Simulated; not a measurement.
The gradient vanishes at this geometry of [SnH4]+.

```xyz
5

Sn    -0.0614     0.2742     0.3009
H     -1.1609     1.1550    -0.6378
H      0.2746    -1.2269    -1.3462
H     -0.6249    -0.9184     1.3620
H      1.5727     0.7162     0.3211
```
Charge +1, spin multiplicity 2.

### Question
A frequency calculation with B3LYP (VWN5)-D3(BJ)/def2-TZVP with def2 ECPs, unrestricted as run follows. What does it show?

### Answer
Minimum. Vibrational wavenumbers (cm⁻¹): 187, 187, 585, 667, 668, 669, 1964, 2013, 2013. The finite-difference Hessian keeps the D3 coordination weights fixed. Another start of this set ends 34.3 kcal/mol lower at this level (H2Sn + H2, closest contact Sn···H 2.37 Å; C1). At this point <S²> = 0.75. Spin–orbit coupling is left out, which matters for heavy atoms.
